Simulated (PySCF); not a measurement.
The PySCF input:
```python
from pyscf import gto, scf, dft, tdscf

mol = gto.Mole()
mol.atom = '''
    Si    0.59271063    0.95845026   -0.03926627
    Si   -0.59085046   -0.95760218   -0.07326970
    H     1.72758118    0.44422945    0.81991572
    H    -1.75362359   -0.45610268    0.75558785
'''
mol.basis = 'aug-cc-pvdz'
mol.verbose = 4
mol.build()

mf = dft.RKS(mol)
mf.xc = 'pbe0'
mf.kernel()
td = mf.TDDFT()
td.nstates = 5
td.kernel()
td.analyze()
```

Problem. What HOMO energy does PBE0/aug-cc-pVDZ, TDDFT run with PySCF give?

Solution. -5.97 eV

Problem. What HOMO-LUMO gap does PBE0/aug-cc-pVDZ, TDDFT give?

Solution. 2.59 eV

Problem. Estimate the total energy that PBE0/aug-cc-pVDZ, TDDFT returns for this input.

Solution. -579.8145 Eh
